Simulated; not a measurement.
Species: Si. Configuration: [Ne] 3s2 3p1.5 4s0.5 (fractional occupations, a model configuration).

All-electron calculation, non-relativistic Kohn-Sham, revPBE, spin-polarised, spherical densities, point nucleus; open shells are filled with parallel spins first. Program: a radial shooting solver on a logarithmic mesh with Libxc functionals.

Energy parts (hartree):
part                      energy
total                 -289.24041
kinetic                288.81965
electron-nucleus      -688.20431
Hartree                130.78257
exchange-correlation   -20.63832

Orbitals (lengths in bohr, moments of r in powers of bohr; <r^-3> diverges for s and p1/2; r(90%) holds 90 % of the orbital's charge):
| orbital | occ. | eigenvalue (hartree) | r(90%) | <r^4> | <r^-3> |
|---|---|---|---|---|---|
| 1s up | 1 | -65.56020 | 0.199 | 0.0007267 | - |
| 1s down | 1 | -65.55576 | 0.199 | 0.0007265 | - |
| 2s up | 1 | -5.19286 | 0.897 | 0.2779 | - |
| 2s down | 1 | -5.18835 | 0.896 | 0.2773 | - |
| 2p up | 3 | -3.59914 | 0.903 | 0.2979 | 47.85 |
| 2p down | 3 | -3.59280 | 0.903 | 0.2962 | 47.81 |
| 3s up | 1 | -0.48753 | 3.21 | 45.42 | - |
| 3s down | 1 | -0.43204 | 3.23 | 47.11 | - |
| 3p up | 1.5 | -0.23155 | 4.06 | 119.7 | 2.644 |
| 3p down | 0 | -0.17755 | 4.26 | 143.3 | 2.594 |
| 4s up | 0.5 | -0.04734 | 11.4 | 7252 | - |
| 4p up | 0 | -0.02066 | 16.2 | 28540 | 0.1317 |

The highest occupied level is 4s up at -1.288 eV. The configuration is held as typed, so some empty levels lie below it. Spin moment in Bohr magnetons: 2. The spin density at the nucleus is -0.0008 e/bohr^3 (1s -0.0759, 2s 0.0547, 3s -0.1474, 4s 0.1679), a Fermi contact field of -0.0409 T. The electron density at the nucleus is 1771 e/bohr^3. Virial ratio -V/T = 2.00146. Summed over all electrons, <r^2> = 58.91 bohr^2, which gives a Langevin (diamagnetic) susceptibility term of -46.7 x 10^-6 cm^3/mol. The density falls to 0.001 e/bohr^3 at r = 4.29 bohr.

Timing: the run behind this took 0.21 s of wall time on one thread (processor not recorded).
